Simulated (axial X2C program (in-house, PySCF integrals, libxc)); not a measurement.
# Excited states of AtBr by EOM-EE-CCSD

Computed with an in-house all-electron X2C program for linear molecules (integrals from PySCF): two-component X2C with atomic mean-field Coulomb and Gaunt terms, Gaussian nuclei, basis At dyall-acv3z, Br dyall-acv3z with contracted cores.

R = 2.630 Å (near the PBE0 minimum at charge 0 of the determinant lowest at the starting distance; the state shown can have its own minimum elsewhere).

Hartree–Fock spinors of AtBr (one of each Kramers pair; a window near the gap, which can cut inner shells):

```csv
ω,occupied,ε (eV),character
1/2,yes,-25.53,"58% At s, 28% Br s, 5% Br p"
1/2,yes,-14.20,"70% At p, 25% Br p"
1/2,yes,-12.12,"75% Br p, 20% At p, 2% At d"
3/2,yes,-11.72,"76% Br p, 20% At p, 2% At d"
1/2,yes,-10.59,"56% Br p, 36% At p, 4% At d"
3/2,yes,-9.16,"74% At p, 18% Br p, 4% Br d"
1/2,no,-0.68,"54% At p, 21% Br p, 9% At d"
1/2,no,1.28,"54% At s, 32% At p, 9% Br s"
1/2,no,1.48,"64% At p, 22% At s, 7% Br p"
3/2,no,1.58,"95% At p, 3% Br p"
1/2,no,1.65,"88% At p, 6% Br p, 2% At s"
1/2,no,2.60,"80% Br p, 9% At d, 4% Br d"
```

Vertical excitation energies from the closed-shell determinant state of AtBr:

| Ω | excitation (eV) | cm⁻¹ | hole of the leading pair | particle of the leading pair | weight of the pair (for Ω = 0 its time-reversed partner can hold as much again) | singles weight |
| --- | --- | --- | --- | --- | --- | --- |
| 2 | 1.596 | 12872 | 70% At pπ, 22% Br pπ | 46% At pσ, 24% Br pσ, 8% At dσ | 0.94 | 0.95 |
| 1 | 1.774 | 14309 | 70% At pπ, 22% Br pπ | 46% At pσ, 24% Br pσ, 8% At dσ | 0.91 | 0.95 |
| 0⁻ | 2.689 | 21685 | 42% Br pπ, 31% At pπ, 18% Br pσ | 45% At pσ, 25% Br pσ, 8% At pπ | 0.47 | 0.94 |
| 1 | 2.899 | 23384 | 41% Br pπ, 28% At pπ, 21% Br pσ | 45% At pσ, 25% Br pσ, 8% At pπ | 0.90 | 0.94 |
| 0⁺ | 2.977 | 24010 | 67% Br pπ, 21% At pπ | 45% At pσ, 25% Br pσ, 8% At pπ | 0.46 | 0.93 |
| 2 | 3.693 | 29786 | 73% Br pπ, 23% At pπ | 45% At pσ, 25% Br pσ, 8% At pπ | 0.92 | 0.92 |
| 1 | 3.796 | 30619 | 73% Br pπ, 24% At pπ | 45% At pσ, 25% Br pσ, 8% At pπ | 0.81 | 0.92 |
| 0⁻ | 4.045 | 32624 | 47% Br pπ, 26% Br pσ, 13% At pπ | 45% At pσ, 25% Br pσ, 8% At pπ | 0.47 | 0.94 |
| 1 | 4.180 | 33712 | 48% Br pπ, 27% Br pσ, 10% At pσ | 45% At pσ, 25% Br pσ, 8% At pπ | 0.83 | 0.93 |

This point took 40 s on 1 thread of Arm Neoverse V1, on a shared host.

Reference electrons by ω block (each with its −ω partner): 1/2: 35, 3/2: 18, 5/2: 6, 7/2: 1. 14 electrons of AtBr correlated (inner shells frozen), 88 natural virtual spinors (a truncated set); levels can be off by some tenths of an eV. Roots sought by Ω: (0: 5, 1: 4, 2: 3, 3: 1); the list ends where they run out and leaves out roots under 60 % singles weight. The solver can skip a root, and states that need a further excitation, which the method places far too high, are missing though they may lie low or lowest. T1 of the reference 0.012 (Lee–Taylor). Number of frozen shells: At 5 s, 4 p, 3 d, 1 f; Br 3 s, 2 p, 1 d.
